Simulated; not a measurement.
Calculated with an electronic-structure code (gas phase, PBE0-D4/def2-TZVP geometries, no zero-point term in ΔE). CBS: MP2 limit from def2 TZ/QZ plus the TZ coupled-cluster correction, frozen cores. Functionals use def2-TZVPP. HSE06 is defined as in plane-wave codes. One conformer a species, not always the lowest.

Consider the formal exchange of groups at the Si–S bond: `CO[SiH](S)Cl` + `C#CCC#N` → `CO[SiH](Cl)C#N` + `C#CCS`.

`CO[SiH](S)Cl`:

```xyz
10

C     0.647   -1.126   -0.920
O    -0.342   -0.119   -0.833
Si   -0.307    1.103    0.240
S    -0.198    0.434    2.252
Cl   -2.012    2.159   -0.123
H     0.781   -1.634    0.040
H     1.608   -0.710   -1.238
H     0.317   -1.852   -1.664
H     0.868    1.982    0.061
H    -1.362   -0.237    2.185
```

`C#CCC#N`:

```xyz
8

C    -0.432   -1.932   -0.275
C    -0.312   -0.742   -0.242
C    -0.176    0.707   -0.211
C     0.853    1.163    0.719
N     1.658    1.541    1.445
H    -0.535   -2.991   -0.301
H    -1.127    1.170    0.075
H     0.071    1.085   -1.209
```

`CO[SiH](Cl)C#N`:

```xyz
10

C    -0.690    1.380    0.364
O     0.386    0.877   -0.412
Si    1.000   -0.611   -0.339
Cl    1.775   -1.054    1.492
C    -0.361   -1.837   -0.610
N    -1.229   -2.571   -0.791
H    -0.919    2.380   -0.001
H    -0.410    1.437    1.419
H    -1.577    0.749    0.259
H     2.024   -0.750   -1.380
```

`C#CCS`:

```xyz
8

C    -0.650    1.343    1.468
C    -0.256    0.702    0.534
C     0.217   -0.087   -0.582
S     0.214   -1.854   -0.119
H    -0.999    1.916    2.294
H     1.231    0.217   -0.850
H    -0.434    0.064   -1.446
H     0.678   -2.299   -1.299
```

CCSD(T)/CBS gives +54.1 kJ/mol.

Task: Another level gave +55.7 kJ/mol. Which?
A. HSE06/def2-TZVPP
B. CAM-B3LYP/def2-TZVPP
C. LDA (SPW92)/def2-TZVPP
D. BLYP/def2-TZVPP

Result: B. CAM-B3LYP 55.7, HSE06 62.9, BLYP 50.8, LDA (SPW92) 69.5 kJ/mol.

Task: What do rigid-rotor, harmonic-oscillator terms from PBE0-D4/def2-TZVP frequencies (298.15 K, 1 bar) make of the CCSD(T)/CBS value? (An estimate is asked.)

Result: the program gave: ΔZPE = -0.9 kJ/mol, ΔH = +53.6 kJ/mol, ΔS = 4 J/(mol·K), ΔG = +52.5 kJ/mol.

Largest T1 diagnostic among the species: 0.013.

From BLYP to BHLYP (50 % exact exchange), in def2-TZVPP and without D4, ΔE moves by +5.0 kJ/mol. Leaving LDA and LC-ωPBE aside and taking each functional with its dispersion term where it has one, the values, not all of them listed here, spread over 12.1 kJ/mol, from BLYP-D4 to PBE0-D4. LDA lies +8.7 kJ/mol from PBE without D4.

CCSD(T)/CBS has its own doubt, a few kJ/mol and more with outer-core shells, so smaller differences from it don't rank the levels.

Wall-clock times of runs on species here (8 to 10 atoms): BLYP-D4/def2-TZVPP single point (4 runs), 1.5 to 4 s each on 2 to 4 threads; LC-wPBE/def2-TZVPP single point (2 runs), 3.1 to 5.5 s each on 2 to 4 threads; PBE0-D4/def2-TZVPP single point (4 runs), 2.2 to 6.5 s each on 2 to 4 threads; CCSD(T)/def2-TZVPP single point (4 runs), 13 s to 3.8 min each on 2 to 4 threads, plus one NVIDIA H100 GPU for 2 of the runs; PBE0-D4/def2-TZVP relaxation (4 runs), 18 to 60 s each on 2 to 4 threads, plus one NVIDIA H100 GPU for one of the runs; PBE0-D4/def2-TZVP vibrational analysis (4 runs), 65 s to 3 min each on 2 to 4 threads, plus one NVIDIA H100 GPU for one of the runs. They ran on AMD EPYC 7R13 or Arm Neoverse V1 (where recorded). Some hosts and some GPUs were shared, so the times are rough. The program was a development build.
